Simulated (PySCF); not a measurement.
Identify the unknown among the candidates.

All candidates are C5H13NOSi2.

- 13C NMR: chemical shifts (computed TMS as zero) by class: 135.4 (2 C), 77.2 (1 C), 49.3 (2 C) ppm [GIAO PBE0/pcSseg-1]
- Dipole: 1.03 D [PBE0/pcSseg-1]
- NMR, other nuclei: isotropic shieldings of nuclei other than C and H, by class: 271 (1 N), 296 (1 O), 381 (1 Si), 404 (1 Si) ppm [GIAO PBE0/pcSseg-1]
- 1H NMR: chemical shifts (computed TMS as zero) by class: 5.80 (2 H), 5.30 (2 H), 5.08 (2 H), 4.25 (1 H), 3.00 (2 H), 2.52 (2 H), -0.50 (2 H) ppm [GIAO PBE0/pcSseg-1]
- Rotational structure: rotational constants A, B, C: 3.304, 0.459, 0.453 GHz [GFN2-xTB]

Gas-phase values; electronic properties from PySCF, density fitting. Levels stand in brackets. Geometry: GFN2-xTB, one conformer, isolated molecule. GFN2-xTB frequencies show an imaginary mode (36i cm⁻¹), so this geometry is no minimum at that level. NMR values are class means; diastereotopic atoms form classes of their own.

Question: Which candidate is it?
A. `C#C[SiH2]O[Si](C)(C)NC`
B. `N[SiH2][SiH2]OC1CC=CC1`
C. `C=NC1(OC[SiH3])C[SiH2]C1`

Answer: B. It is `N[SiH2][SiH2]OC1CC=CC1`. Numbering: `[NH2:1][SiH2:2][SiH2:3][O:4][CH:5]1[CH2:6][CH:7]=[CH:8][CH2:9]1`. Its formula, C5H13NOSi2, gives 2 degrees of unsaturation: 1 ring and 1 π bond in the structure found. 5 carbons fall into 3 classes; from least to most shielded: alkene CH carbon [C7/C8] (135.4 ppm, 2 C), ring sp3 carbon bound to oxygen [C5] (77.2 ppm), allylic carbon [C6/C9] (49.3 ppm, 2 C). Hydrogen classes from least to most shielded: 2 H on 2 alkene CH carbons, C7/C8 (5.80 ppm), 2 H on an oxygen-bound silicon, Si3 (5.30 ppm), 2 H on an SiH2 silicon, Si2 (5.08 ppm), 1 H on an sp3 carbon bound to oxygen, C5 (4.25 ppm), 2 H on 2 allylic carbons, C6/C9 (3.00 ppm), 2 H on 2 allylic carbons, C6/C9 (2.52 ppm), 2 H on a silicon-bound nitrogen, N1 (-0.50 ppm). The other shieldings belong to: 271 ppm, silicon-bound nitrogen [N1]; 296 ppm, silyl ether oxygen [O4]; 381 ppm, oxygen-bound silicon [Si3]; 404 ppm, SiH2 silicon [Si2]. By its constants the optimised geometry is a nearly prolate symmetric top.

The others, at the same levels:
- `C#C[SiH2]O[Si](C)(C)NC` fails: it has 4 carbon classes against 3; its computed 13C shifts are 102.6 (1 C), 90.7 (1 C), 29.5 (1 C), 1.3 (2 C) ppm, 1H shifts are 5.16 (2 H), 2.66 (3 H), 1.99 (1 H), 0.20 (1 H), 0.16 (6 H) ppm and rotational constant A is 1.778 GHz (against 3.304 GHz).
- `C=NC1(OC[SiH3])C[SiH2]C1` fails: it has 4 carbon classes against 3; its computed 13C shifts are 150.4 (1 C), 94.7 (1 C), 52.0 (1 C), 29.1 (2 C) ppm, 1H shifts are 7.79 (1 H), 7.48 (1 H), 4.53 (1 H), 4.39 (1 H), 4.15 (3 H), 3.74 (2 H), 2.33 (2 H), 1.43 (2 H) ppm and rotational constant A is 2.333 GHz (against 3.304 GHz).

Each candidate is one conformer, not necessarily the lowest. The conformers computed, where there is a choice (atom-mapped SMILES and torsion angles):
- `[CH:1]#[C:2][SiH2:3][O:4][Si:5]([CH3:6])([CH3:7])[NH:8][CH3:9]`: C2–Si3–O4–Si5 14°, Si3–O4–Si5–C6 -12°, O4–Si5–N8–C9 179°
- `[CH2:1]=[N:2][C:3]1([O:4][CH2:5][SiH3:6])[CH2:7][SiH2:8][CH2:9]1`: C1–N2–C3–O4 164°, N2–C3–O4–C5 52°, C3–O4–C5–Si6 -51°

The conformers of `N[SiH2][SiH2]OC1CC=CC1` aren't listed.

Timing: 3 timed runs behind this (PBE0/pcSseg-1 NMR shielding; inputs of 22 atoms) needed 89 s to 2 min of wall time each, on one thread of Arm Neoverse N1. The hosts were shared with other jobs, which can slow a run.
